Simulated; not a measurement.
Results of a calculation; reference values are marked as such.
All-electron atom: U4+ in [Hg] 5f4 6p4 (not the ground configuration).

Code: a radial shooting solver on a logarithmic mesh with Libxc functionals. Model: scalar-relativistic Kohn-Sham, SCAN, spin-unpolarised, spherical densities, finite nucleus; meta-GGA in the generalised Kohn-Sham scheme; Fermi nuclear charge, rms radius 5.8571 fm.

Energy parts (eV):
total: -760874.67
kinetic: 893635.52
electron-nucleus: -1921932.16
Hartree: 280272.85
exchange-correlation: -12850.89

Orbitals (lengths in bohr, moments of r in powers of bohr; r(max) is where P^2 peaks):
orbital  occ.  eigenvalue (eV)    r(max)
1s          2        -116080.5  0.008129
2s          2        -21769.56   0.04828
2p          6        -18099.68   0.04126
3s          2        -5537.668    0.1366
3p          6        -4514.369    0.1393
3d         10        -3621.358    0.1141
4s          2        -1444.461    0.3045
4p          6        -1108.871    0.3251
4d         10        -768.6629    0.3283
4f         14        -409.3188    0.2859
5s          2        -347.2635    0.6337
5p          6        -243.9611    0.7042
5d         10        -133.9933    0.7953
6s          2         -82.2219     1.347
6p          4         -56.8012     1.600
5f          4         -36.6209     1.069

The highest occupied level is 5f at -36.621 eV. The density falls to 0.001 e/bohr^3 at r = 3.45 bohr. Summed over all electrons, <r^2> = 46.36 bohr^2, which gives a Langevin (diamagnetic) susceptibility term of -36.7 x 10^-6 cm^3/mol.

Empty levels of this run are not shown, since the potential may be unsettled where no density lies.

The calculation behind this took 0.22 s (wall time) on one thread (processor not recorded).
